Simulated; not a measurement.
## Which is lower?

Two relaxed structures of CH2S2Si, closed shell (PBE0-D4/def2-TZVP; forces vanish, vibrations not checked).

A:

S1  (0.095, 2.237, -1.993)
C2  (0.082, -0.004, 0.017)
Si3  (-0.933, -1.100, 1.142)
S4  (-0.839, 1.061, -0.812)
H5  (1.158, 0.016, -0.148)
H6  (0.298, -1.843, 1.649)
(Å)

B:

```tsv
atom	x (Å)	y (Å)	z (Å)
S1	-0.7294	0.3589	-1.8530
C2	-0.0899	0.3747	-0.4081
Si3	0.2517	-0.5479	1.0561
S4	1.8236	-1.6798	1.2767
H5	-0.4034	1.5869	-2.3813
H6	-0.7613	-0.1445	2.0628
```

Program: an electronic-structure code. Basis: def2-TZVPP. Cores are frozen in the correlated methods. B3LYP uses VWN-RPA correlation.

(1) Which structure is lower at CCSD(T), and by how much? (Judge from chemistry; the value comes from the calculation.)

No T1 diagnostic of these runs exceeds 0.024. The restricted Hartree–Fock reference is unstable towards an unrestricted one at one or more of these structures.

Answers

(1) Computed: B, by 0.373 eV (electronic energy, against the other). By their contacts, A is CH₂S₂Si ([SiH][CH][S][S]) and B is CH₂S₂Si ([S][SiH][C][SH]).

All methods give the same order:

```
   method  E(B) − E(A) (eV)
   PBE-D4            -0.254
r2SCAN-D4            -0.471
  PBE0-D4            -0.380
 B3LYP-D4            -0.379
  wB97M-V            -0.475
       HF            -0.960
      MP2            -0.265
     CCSD            -0.489
  CCSD(T)            -0.373
```

Labels in which every atom is bracketed show which atoms are joined, not bond orders.

For scale, one of the runs: CCSD(T)/def2-TZVPP, 185 basis functions, launched by `dft run in.yaml --threads 2 --pin off --events-out ev --progress --plain --max-ram 4352MiB`. The run took 76 s on 2 CPU threads of an Arm Neoverse N1 (shared host), with 1.6 GiB of host memory at its peak.
